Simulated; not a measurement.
Reaction (homolysis of the B–C bond): `CB([SiH3])CF` → `C[B][SiH3]`• + `[CH2]F`•

Program: an electronic-structure code. Geometries: PBE0-D4/def2-TZVP. ΔE: electronic, gas phase. CCSD(T)/CBS adds triple-zeta CCSD(T) − MP2 to the extrapolated MP2 energy (def2 sets, frozen cores). This one scheme is used for every species. Functionals use def2-TZVPP. B3LYP here is the variant with VWN-RPA as its local correlation; programs differ in this. Open shells (•) are unrestricted, without spin–orbit coupling. One conformer a species, not always the lowest.

Question: What is ΔE at CCSD(T)/CBS? (Estimate.)

Answer: Computed: +426.7 kJ/mol.

Question: What do these levels give: r2SCAN-D4, PBE0-D4, B3LYP-D4, B2PLYP, HF/def2-TZVPP, CCSD/CBS(def2)? (An estimate is asked.)

Answer: The calculation gave: r2SCAN-D4 394.2, PBE0-D4 411.7, B3LYP-D4 407.5, B2PLYP 408.1, HF/def2-TZVPP 308.8, CCSD/CBS(def2) 418.1 kJ/mol.

Largest T1 diagnostic among the species: 0.015.

The D4 term adds +12.7 kJ/mol with B3LYP and +7.1 kJ/mol with PBE0; it sums over pairs of atoms, weighted by their polarisabilities, and B3LYP, whose exchange is more repulsive, gets the larger term. In def2-TZVPP, CCSD(T) changes the Hartree–Fock value by +109.0 kJ/mol (the triples alone add +8.6 kJ/mol) and MP2 changes it by +123.0 kJ/mol; breaking electron pairs costs correlation energy, which Hartree–Fock lacks.

Wall times of runs on species here (4 to 13 atoms): PBE0-D4/def2-TZVPP single point (3 runs), 0.75 to 3.9 s each; B3LYP-D4/def2-TZVPP single point (3 runs), 0.9 to 5.5 s each; PBE0-D4/def2-TZVP relaxation (3 runs), 4.9 to 49 s each; CCSD(T)/def2-TZVPP single point (3 runs), 2.9 s to 3.6 min each. They ran on 2 to 4 threads of Arm Neoverse V1 (where recorded). Some hosts were shared, and the program was a development build.
